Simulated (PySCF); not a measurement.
Calculation: PBE0-D3(BJ)/def2-TZVP (PySCF 2.14.0).

```python
import json, numpy as np
from pyscf import gto, dft
from fastk import lowrank_exchange
atoms = """
F     -0.617995     1.088934    -0.099972
C     -0.000624     0.000047     0.295508
F     -0.633743    -1.079871    -0.099672
F      1.252362    -0.009108    -0.095866
"""
def scf(charge, spin, dm0=None):
    mol = gto.M(atom=atoms, basis='def2-tzvp', ecp={}, charge=charge, spin=spin, verbose=4, max_memory=5040)
    mf = dft.KS(mol, xc='pbe0').density_fit(auxbasis="def2-universal-jkfit")
    mf.disp = 'd3bj'
    mf.grids.level = 3
    mf.conv_tol = 1e-8
    mf.max_cycle = 60
    mf.kernel(dm0)
    if not mf.converged:
        mf = mf.newton().run(mf.mo_coeff, mf.mo_occ).undo_soscf()
    return mf
mf = scf(0, 1)
lowrank_exchange(mf)  # same exchange matrices as the stock routine, built faster for response steps
mo, _, stable, _ = mf.stability(return_status=True)
if not stable:
    mf.kernel(mf.make_rdm1(mo, mf.mo_occ))
e, occ = np.ravel(mf.mo_energy), np.ravel(mf.mo_occ)
ev = 27.211386245988
occupied, empty = np.sort(e[occ > 0]) * ev, np.sort(e[occ == 0]) * ev
print("highest occupied levels (eV):", np.round(occupied[-6:], 3))
print("lowest empty levels (eV):", np.round(empty[:6], 3))
res = dict(converged=bool(mf.converged), energy=mf.e_tot, dispersion=float(mf.get_dispersion()) if mf.do_disp() else 0.0, nlc=bool(mf.do_nlc()), nao=mf.mol.nao, cycles=mf.cycles,
           occupied=occupied[-8:].tolist(), empty=empty[:8].tolist(), dipole=mf.dip_moment().tolist(), s2=float(mf.spin_square()[0]),
           mulliken=mf.mulliken_pop(verbose=3)[1].tolist(), meta_lowdin=mf.mulliken_meta(verbose=3)[1].tolist())
res["spin_pop"] = mf.mulliken_spin_pop(verbose=3)[1].tolist()
json.dump(res, open("result.json", "w"))
```

Output (fastk is a local helper that only speeds up exchange builds; the second block of atomic charges is the meta-Löwdin one):

```
nuclear repulsion = 124.593989781015
number of shells = 44
number of NR pGTOs = 184
number of NR cGTOs = 124
basis = def2-tzvp
ecp = {}

******** <class 'pyscf.df.df_jk.DFUKS'> ********
method = DFUKS
initial guess = minao
damping factor = 0
level_shift factor = 0
DIIS = <class 'pyscf.scf.diis.CDIIS'>
diis_start_cycle = 1
diis_space = 8
diis_damp = 0
SCF conv_tol = 1e-08
SCF conv_tol_grad = None
SCF max_cycles = 60
direct_scf = False
number electrons alpha = 17  beta = 16
XC library pyscf.dft.libxc version 7.1.2
    S. Lehtola, C. Steigemann, M. J. T. Oliveira, and M. A. L. Marques,  SoftwareX 7, 1–5 (2018)
XC functionals = pbe0
    C. Adamo and V. Barone,  J. Chem. Phys. 110, 6158 (1999)
    M. Ernzerhof and G. E. Scuseria,  J. Chem. Phys. 110, 5029 (1999)
radial grids:
    Treutler-Ahlrichs [JCP 102, 346 (1995); DOI:10.1063/1.469408] (M4) radial grids

becke partition: Becke, JCP 88, 2547 (1988); DOI:10.1063/1.454033
grids dens level: 3
symmetrized grids: False
small_rho_cutoff = 0
tot grids = 56904
******** <class 'pyscf.df.df.DF'> ********
auxbasis = def2-universal-jkfit
Calc dispersion correction with DFTD3.
Parameters: xc=pbe0, version=d3bj, atm=False
init E= -337.975562236874
  alpha nocc = 17  HOMO = -0.157442272945683  LUMO = 0.112051467000423
  beta  nocc = 16  HOMO = -0.479862791964022  LUMO = -0.15744227294568

WARN: HOMO -0.157442272945683 >= LUMO -0.15744227294568

cycle= 1 E= -337.287800396964  delta_E= 0.688  |g|= 0.565  |ddm|= 1.41
  alpha nocc = 17  HOMO = -0.328458919375247  LUMO = 0.0988281003583573
  beta  nocc = 16  HOMO = -0.410525882285224  LUMO = -0.16036302940357
  HOMO = -0.328458919375  LUMO = -0.160363029404  gap/eV = 4.57412
cycle= 2 E= -337.172880167562  delta_E= 0.115  |g|= 0.86  |ddm|= 0.724
  alpha nocc = 17  HOMO = -0.289669413057439  LUMO = 0.116099409154568
  beta  nocc = 16  HOMO = -0.468069406013652  LUMO = -0.0979996714973765
  HOMO = -0.289669413057  LUMO = -0.0979996714974  gap/eV = 5.21560
cycle= 3 E= -337.393365642047  delta_E= -0.22  |g|= 0.0354  |ddm|= 0.347
  alpha nocc = 17  HOMO = -0.285205781669053  LUMO = 0.125063757745334
  beta  nocc = 16  HOMO = -0.455684184604103  LUMO = -0.0831711869706488
  HOMO = -0.285205781669  LUMO = -0.0831711869706  gap/eV = 5.49764
cycle= 4 E= -337.393806693772  delta_E= -0.000441  |g|= 0.0143  |ddm|= 0.0319
  alpha nocc = 17  HOMO = -0.290566714691423  LUMO = 0.123692923373483
  beta  nocc = 16  HOMO = -0.458744338804725  LUMO = -0.0840568451078241
  HOMO = -0.290566714691  LUMO = -0.0840568451078  gap/eV = 5.61942
cycle= 5 E= -337.393898722523  delta_E= -9.2e-05  |g|= 0.00242  |ddm|= 0.0218
  alpha nocc = 17  HOMO = -0.290200841732602  LUMO = 0.123996947106324
  beta  nocc = 16  HOMO = -0.458223942229358  LUMO = -0.0826532550637822
  HOMO = -0.290200841733  LUMO = -0.0826532550638  gap/eV = 5.64766
cycle= 6 E= -337.393904157295  delta_E= -5.43e-06  |g|= 0.000846  |ddm|= 0.004
  alpha nocc = 17  HOMO = -0.290489546017636  LUMO = 0.124062865913988
  beta  nocc = 16  HOMO = -0.458217647075165  LUMO = -0.0827153443662461
  HOMO = -0.290489546018  LUMO = -0.0827153443662  gap/eV = 5.65382
cycle= 7 E= -337.393904732772  delta_E= -5.75e-07  |g|= 0.00019  |ddm|= 0.00152
  alpha nocc = 17  HOMO = -0.290472037106948  LUMO = 0.124069585962872
  beta  nocc = 16  HOMO = -0.458208110861134  LUMO = -0.0826976258397885
  HOMO = -0.290472037107  LUMO = -0.0826976258398  gap/eV = 5.65383
cycle= 8 E= -337.393904765129  delta_E= -3.24e-08  |g|= 4.89e-05  |ddm|= 0.000245
  alpha nocc = 17  HOMO = -0.290466616845485  LUMO = 0.124074608271886
  beta  nocc = 16  HOMO = -0.458211004300828  LUMO = -0.0826938977539733
  HOMO = -0.290466616845  LUMO = -0.082693897754  gap/eV = 5.65378
cycle= 9 E= -337.393904766619  delta_E= -1.49e-09  |g|= 8.58e-06  |ddm|= 5.43e-05
  alpha nocc = 17  HOMO = -0.290467696052417  LUMO = 0.124073193679383
  beta  nocc = 16  HOMO = -0.458213674040138  LUMO = -0.0826957531532315
  HOMO = -0.290467696052  LUMO = -0.0826957531532  gap/eV = 5.65376
Extra cycle  E= -337.39390476665  delta_E= -3.1e-11  |g|= 7.38e-06  |ddm|= 1.01e-05
converged SCF energy = -337.39390476665  <S^2> = 0.75186656  2S+1 = 2.0018657
uhf_internal: lowest eigs of H = [0.61010302 0.61010561 0.64490072]
<class 'pyscf.df.df_jk.DFUKS'> wavefunction is stable in the internal stability analysis
highest occupied levels (eV): [-13.263 -13.007 -13.006 -12.547 -12.469  -7.904]
lowest empty levels (eV): [-2.25   3.051  3.376  3.798  3.798  4.289]
Calc dispersion correction with DFTD3.
Parameters: xc=pbe0, version=d3bj, atm=False
Dipole moment(X, Y, Z, Debye): -0.00054,  0.00004,  0.24740
 ** Mulliken atomic charges   ( Nelec_alpha | Nelec_beta ) **
charge of  0F =     -0.12869  (     4.58896      4.53973 )
charge of  1C =      0.38607  (     3.23312      2.38081 )
charge of  2F =     -0.12869  (     4.58896      4.53973 )
charge of  3F =     -0.12869  (     4.58896      4.53973 )
 ** Mulliken pop alpha/beta on meta-lowdin orthogonal AOs **
 ** Mulliken atomic charges   ( Nelec_alpha | Nelec_beta ) **
charge of  0F =     -0.22591  (     4.64795      4.57796 )
charge of  1C =      0.67774  (     3.05614      2.26612 )
charge of  2F =     -0.22591  (     4.64795      4.57796 )
charge of  3F =     -0.22592  (     4.64795      4.57796 )
 ** Mulliken Spin Density (per atom)  **
spin density of  0 F =      0.04923
spin density of  1 C =      0.85231
spin density of  2 F =      0.04923
spin density of  3 F =      0.04923
```

Cost: very roughly 50 core-seconds.
